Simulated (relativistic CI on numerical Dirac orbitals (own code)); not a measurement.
**Forbidden lines of Bk LXXXIX**

Method of calculation: Dirac-Coulomb-Breit CI, orbitals from a KLI potential per configuration, a model potential for QED, unscaled Slater integrals (own radial code, finite nucleus).

CI space (outside the closed core 1s2): 2s²2p⁵, 2s2p⁶, 2s²2p⁴3s, 2s²2p⁴3p, 2s²2p⁴3d, 2p⁶3s, 2p⁶3p, 2p⁶3d, 2s2p⁵3s, 2s2p⁵3p, 2s2p⁵3d, 2s²2p⁴4s, 2s²2p⁴4p, 2s²2p⁴4d, 2s²2p⁴4f, 2s²2p³3s². Levels of other configurations are missing.

```
λ vac (nm)              Lower                  Upper  Type   A (s⁻¹)  log gf
   0.05583  2s²2p⁵ ²P°3/2 [1]   2s2p⁵3d ²F°5/2 [109]    E2  2.01e+13   -2.25
   0.05612  2s²2p⁵ ²P°3/2 [1]   2s2p⁵3d ⁴D°5/2 [107]    E2  2.64e+13   -2.13
   0.05615  2s²2p⁵ ²P°3/2 [1]   2s2p⁵3d ²F°7/2 [105]    E2  4.43e+13   -1.78
   0.05626  2s²2p⁵ ²P°3/2 [1]  2s²2p⁴4f ²D°5/2 [101]    E2  3.56e+13   -1.99
   0.05626  2s²2p⁵ ²P°3/2 [1]  2s²2p⁴4f ²D°3/2 [100]    E2  2.37e+13   -2.35
   0.05626  2s²2p⁵ ²P°3/2 [1]   2s²2p⁴4f ²F°7/2 [99]    E2  2.98e+13   -1.95
   0.05642  2s²2p⁵ ²P°3/2 [1]   2s²2p⁴4f ⁴D°1/2 [93]    E2  1.80e+13   -2.77
   0.05700  2s²2p⁵ ²P°3/2 [1]   2s²2p⁴4p ²P°3/2 [67]    E2  3.33e+12   -3.19
   0.05705  2s²2p⁵ ²P°3/2 [1]    2s²2p⁴3d ⁴D7/2 [65]    M2  5.08e+11   -3.70
   0.05811  2s²2p⁵ ²P°3/2 [1]   2s²2p⁴3p ²P°1/2 [54]    E2  4.02e+12   -3.39
   0.05834  2s²2p⁵ ²P°3/2 [1]   2s²2p⁴3p ²D°5/2 [53]    E2  5.39e+12   -2.78
   0.05839  2s²2p⁵ ²P°3/2 [1]   2s²2p⁴3p ²F°7/2 [51]    E2  7.03e+12   -2.54
   0.05841  2s²2p⁵ ²P°3/2 [1]   2s²2p⁴3p ²D°3/2 [50]    E2  6.88e+12   -2.85
   0.05841  2s²2p⁵ ²P°3/2 [1]   2s²2p⁴3p ²P°1/2 [49]    E2  2.56e+12   -3.58
   0.05843  2s²2p⁵ ²P°3/2 [1]   2s²2p⁴3p ⁴D°5/2 [47]    E2  1.83e+12   -3.25
   0.07448  2s²2p⁵ ²P°1/2 [2]    2s²2p⁴3d ²F5/2 [69]    M2  8.96e+11   -3.35
   0.07470  2s²2p⁵ ²P°3/2 [1]    2s²2p⁴3d ²F7/2 [21]    M2  1.11e+12   -3.13
   0.07673  2s²2p⁵ ²P°3/2 [1]   2s²2p⁴3p ²P°3/2 [13]    E2  8.76e+12   -2.51
   0.07679  2s²2p⁵ ²P°1/2 [2]   2s²2p⁴3p ²D°5/2 [53]    E2  5.19e+12   -2.56
   0.07681  2s²2p⁵ ²P°1/2 [2]   2s²2p⁴3p ²P°3/2 [52]    E2  4.34e+12   -2.81
   0.07707  2s²2p⁵ ²P°3/2 [1]   2s²2p⁴3p ²P°1/2 [12]    E2  2.59e+12   -3.34
   0.07708  2s²2p⁵ ²P°3/2 [1]   2s²2p⁴3p ²D°5/2 [11]    E2  2.74e+12   -2.83
   0.07709  2s²2p⁵ ²P°3/2 [1]   2s²2p⁴3p ⁴D°7/2 [10]    E2  2.65e+12   -2.72
   0.08412  2s²2p⁵ ²P°1/2 [2]   2s²2p⁴3p ²P°3/2 [33]    E2  2.72e+12   -2.94
   0.08423  2s²2p⁵ ²P°3/2 [1]    2s²2p⁴3p ²P°1/2 [9]    E2  6.43e+12   -2.86
   0.08457  2s²2p⁵ ²P°1/2 [2]   2s²2p⁴3p ²F°5/2 [32]    E2  5.02e+12   -2.49
   0.08463  2s²2p⁵ ²P°1/2 [2]   2s²2p⁴3p ⁴D°3/2 [31]    E2  2.32e+12   -3.00
   0.08476  2s²2p⁵ ²P°3/2 [1]    2s²2p⁴3p ⁴P°3/2 [8]    M1  9.55e+11   -3.39
   0.08476  2s²2p⁵ ²P°3/2 [1]    2s²2p⁴3p ⁴P°3/2 [8]    E2  2.51e+12   -2.97
   0.08477  2s²2p⁵ ²P°3/2 [1]    2s²2p⁴3p ²D°5/2 [7]    E2  8.69e+12   -2.25
```

Terms are leading LS components. Brackets give the number of a level in order of energy, since labels repeat. The list gives strong lines, with weight on those to low levels, among the lowest 193 of 205 levels, so that lines to higher ones, which can be the strongest, are missing. Levels whose partners in the same complex of configurations lie outside the list can be far off, and so can their lines. Rates are taken at the computed energies, electric ones in the length gauge.

At this charge energies of transitions that change n are usually good to better than 1 %, and those within a shell (Δn = 0) to a few per cent.

LS names give the leading component of a level, which can be under half, so a name can repeat, a term be missing and a line seem to break the LS rules.

Time and hardware: the calculation behind this needed 1 s of wall time on one thread (processor not recorded).
